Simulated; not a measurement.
W(C(OH)H)(CO)5 (C6H2O6W). Total charge 0; singlet. Geometry PBE0-D4/def2-SVP, basis def2-TZVP.

```csv
run,HOMO (eV),LUMO (eV)
A,-5.67,-3.15
B,-7.02,-1.40
C,-5.53,-3.05
D,-5.52,-3.25
E,-6.33,-2.39
```

In the def2 sets W takes a core potential; there is no spin–orbit coupling.

Q: The runs used B97M-V, BHLYP, PBE, PBE0, r2SCAN. Estimate which is which.

A: A r2SCAN (0 % exact exchange); B BHLYP (50 % exact exchange); C B97M-V (0 % exact exchange); D PBE (0 % exact exchange); E PBE0 (25 % exact exchange). Exact exchange lowers occupied and raises empty levels; among semilocal functionals meta-GGAs tend to open the gap a little, and such runs are hard to tell apart. The gap grows from 2.28 eV (PBE) to 5.62 eV (BHLYP).

Timing: 5 timed runs behind this (inputs of 15 atoms) needed 6.5 to 29 s of wall time each (median 16 s), on 4 threads of Arm Neoverse V2. The hosts were shared, and the program was a development build.
